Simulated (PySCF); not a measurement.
Structure elucidation problem

An unknown has the formula C₇H₁₀OSi. Its calculated NMR data are:

¹H NMR (400 MHz, computed): δ 6.81 (br s, 1H), 6.60 (m, 1H), 6.41 (s, 1H), 5.91 (br s, 1H), 4.88 (m, 1H), 4.81 (m, 2H), 4.46 (m, 1H), 2.05 (m, 2H).

¹³C{¹H} NMR (computed): δ 158.2, 149.6, 146.8, 136.7, 125.9, 96.4, 12.2.

PySCF 2.14.0 with density-fitted response routines calculation with GFN2-xTB structure and GIAO PBE0/pcSseg-1 shieldings; one averaged value for each set of equivalent atoms, isolated molecule, non-relativistic Hamiltonian, a single conformation.

Chemical shifts δ = σref − σ; ¹H (31.72 ppm) and ¹³C (186.93 ppm) vs TMS, all at this level.

Q: Choose the structure that fits.
A. C=COC1=CC(=C)[Si@H]1C
B. C#CC(=O)/C=C/[SiH](C)C
C. C=CO/C=C1/C[SiH2]C1=C

A: C. 

- Rings plus π bonds: 4 (1 ring in the answer).
- 7 carbon signals for 7 carbons: no two carbons are equivalent.
- Carbon types of the structure: 2 × C, 2 × CH, 3 × CH2, leaving 2 H on heteroatoms.
- δC 158.2, 146.8: alkene carbon bearing oxygen; an sp2 carbon further deshielded by the attached heteroatom.
- δC 149.6: fully substituted alkene carbon; an sp2 carbon of a C=C bond.
- δC 136.7: terminal =CH2 carbon; the olefinic region.
- δC 125.9, 96.4: β carbon of an enol-ether or enamine type C=C.
- δH 6.60, 6.41: hydrogen on an alkene carbon bearing oxygen; a vinylic proton, deshielded by the sp2 carbon and the C=C anisotropy.

The others: C=COC1=CC(=C)[Si@H]1C has carbons computed at 179.1, 153.3, 152.3, 132.2, 116.0, 100.0, -2.9, with a different DEPT pattern; C#CC(=O)/C=C/[SiH](C)C would give 6 carbon signals, not 7.

Shifts are as computed. Against solution values, carbons near 30 ppm lie about +3 ppm off and those near 130 ppm about +5 ppm. Of 1309 compounds with measured shifts, 239 miss one by over three times the rms of a fit or turn the order of signals round; such compounds aren't used in these exercises. No couplings were computed; multiplicities are counted from neighbouring protons, with m where these are inequivalent, close in shift, in a saturated or five-membered ring or joined by F or P, and br s for small geminal =CH2 splittings.

Run times: 3 timed runs behind this (PBE0/pcSseg-1 NMR shielding; inputs of 19 atoms) needed 81 s to 2.4 min of wall time each, on one thread of Arm Neoverse N1 or Intel Xeon at 2.5 GHz. The hosts were shared, so the times are rough.
